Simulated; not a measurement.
Sg I, configuration [Hg] 5f14 6p4 6d4 7s2 7d2 (not the ground configuration). Calculated with a radial shooting solver on a logarithmic mesh with Libxc functionals: Dirac Kohn-Sham, XLYP, spin-unpolarised, spherical densities, finite nucleus; open shells fill j = l - 1/2 first; Fermi nuclear charge, rms radius 5.97 fm (estimated from 0.836 A^(1/3) + 0.57 fm).

Normalised radial functions P(r) = r R(r) (large component), r in bohr:

| r | 5f7/2 | 6d3/2 | 7d3/2 |
|---|---|---|---|
| 0.001338 | 0.0000 | 0.0001 | 0.0000 |
| 0.001596 | 0.0000 | 0.0002 | 0.0000 |
| 0.001888 | 0.0000 | 0.0002 | 0.0001 |
| 0.002251 | 0.0000 | 0.0003 | 0.0001 |
| 0.002685 | 0.0000 | 0.0005 | 0.0001 |
| 0.003176 | 0.0000 | 0.0007 | 0.0002 |
| 0.003787 | 0.0000 | 0.0010 | 0.0002 |
| 0.00448 | 0.0000 | 0.0015 | 0.0003 |
| 0.005342 | 0.0000 | 0.0022 | 0.0005 |
| 0.00637 | 0.0001 | 0.0033 | 0.0007 |
| 0.007535 | 0.0001 | 0.0048 | 0.0011 |
| 0.008985 | 0.0002 | 0.0071 | 0.0016 |
| 0.01071 | 0.0004 | 0.0105 | 0.0024 |
| 0.01267 | 0.0008 | 0.0151 | 0.0034 |
| 0.01511 | 0.0014 | 0.0221 | 0.0050 |
| 0.01802 | 0.0027 | 0.0319 | 0.0072 |
| 0.02132 | 0.0047 | 0.0447 | 0.0101 |
| 0.02542 | 0.0086 | 0.0622 | 0.0141 |
| 0.03031 | 0.0152 | 0.0846 | 0.0192 |
| 0.03586 | 0.0258 | 0.1100 | 0.0249 |
| 0.04276 | 0.0439 | 0.1390 | 0.0315 |
| 0.05099 | 0.0725 | 0.1667 | 0.0378 |
| 0.06031 | 0.1136 | 0.1857 | 0.0421 |
| 0.07192 | 0.1751 | 0.1888 | 0.0428 |
| 0.08576 | 0.2583 | 0.1648 | 0.0373 |
| 0.1014 | 0.3565 | 0.1093 | 0.0247 |
| 0.121 | 0.4704 | 0.0173 | 0.0038 |
| 0.1431 | 0.5718 | -0.0907 | -0.0207 |
| 0.1706 | 0.6412 | -0.1968 | -0.0447 |
| 0.2035 | 0.6358 | -0.2564 | -0.0581 |
| 0.2407 | 0.5294 | -0.2357 | -0.0532 |
| 0.287 | 0.2967 | -0.1195 | -0.0266 |
| 0.3422 | -0.0441 | 0.0682 | 0.0161 |
| 0.4049 | -0.4215 | 0.2544 | 0.0582 |
| 0.4828 | -0.7945 | 0.3766 | 0.0852 |
| 0.5757 | -1.0639 | 0.3604 | 0.0800 |
| 0.681 | -1.1765 | 0.2030 | 0.0425 |
| 0.812 | -1.1408 | -0.0682 | -0.0206 |
| 0.9683 | -0.9864 | -0.3709 | -0.0888 |
| 1.145 | -0.7806 | -0.6166 | -0.1400 |
| 1.366 | -0.5554 | -0.7764 | -0.1641 |
| 1.629 | -0.3582 | -0.8176 | -0.1503 |
| 1.927 | -0.2140 | -0.7578 | -0.1018 |
| 2.297 | -0.1115 | -0.6237 | -0.0204 |
| 2.74 | -0.0509 | -0.4575 | 0.0810 |
| 3.241 | -0.0209 | -0.3042 | 0.1827 |
| 3.864 | -0.0069 | -0.1746 | 0.2795 |
| 4.571 | -0.0020 | -0.0896 | 0.3497 |
| 5.451 | -0.0004 | -0.0379 | 0.3931 |
| 6.5 | -0.0001 | -0.0133 | 0.3994 |
| 7.689 | 0.0000 | -0.0040 | 0.3661 |
| 9.169 | 0.0000 | -0.0009 | 0.2988 |
| 10.93 | 0.0000 | -0.0001 | 0.2168 |
| 12.93 | 0.0000 | 0.0000 | 0.1429 |
| 15.42 | 0.0000 | 0.0000 | 0.0822 |
| 18.39 | 0.0000 | 0.0000 | 0.0402 |
| 21.75 | 0.0000 | 0.0000 | 0.0165 |
| 25.94 | 0.0000 | 0.0000 | 0.0053 |

5f7/2: eigenvalue -42.728 eV, 1 radial node at r = 0.335 bohr, <r> = 0.868 bohr, 90 % of the charge inside 1.34 bohr. 6d3/2: eigenvalue -15.588 eV, 3 radial nodes at r = 0.124, 0.322, 0.780 bohr, <r> = 1.91 bohr, 90 % of the charge inside 2.86 bohr. 7d3/2: eigenvalue -1.013 eV, 4 radial nodes at r = 0.124, 0.322, 0.770, 2.39 bohr, <r> = 7.35 bohr, 90 % of the charge inside 11.1 bohr.

Time and hardware: the calculation behind this took 0.29 s (wall time) on one thread (processor not recorded).
